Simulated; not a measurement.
All-electron atom: Th63+ in [Ne] 3s2 3p5 3d9 4d1 (not the ground configuration).

Method: Dirac Kohn-Sham, LDA (Slater exchange, VWN5 correlation), spin-unpolarised, spherical densities, point nucleus; open shells are shared between the two j in proportion to 2j + 1; computed with a radial shooting solver on a logarithmic mesh with Libxc functionals.

Energy parts (Ry):
total: -45520.8869
kinetic: 56357.2322
electron-nucleus: -107928.5301
Hartree: 6618.7105
exchange-correlation: -568.2996

Orbitals (lengths in bohr, moments of r in powers of bohr; r(90%) holds 90 % of the orbital's charge):
orbital     occ.  eigenvalue (Ry)  r(90%)
1s1/2          2        -8377.475  0.0260
2s1/2          2        -1796.007  0.0920
2p1/2          2        -1744.136  0.0798
2p3/2          4        -1489.706  0.0928
3s1/2          2        -654.3251   0.218
3p1/2    1.66667        -631.9649   0.209
3p3/2    3.33333        -569.7965   0.231
3d3/2        3.6        -536.0414   0.205
3d5/2        5.4        -522.9204   0.211
4d3/2        0.4        -283.7619   0.420
4d5/2        0.6        -278.8986   0.428

The highest occupied level is 4d5/2 at -3794.6 eV. Summed over all electrons, <r^2> = 0.5020 bohr^2, which gives a Langevin (diamagnetic) susceptibility term of -0.398 x 10^-6 cm^3/mol. The density falls to 0.001 e/bohr^3 at r = 0.72 bohr.

Cost: the run behind this needed 0.09 s of wall time on one thread (processor not recorded).
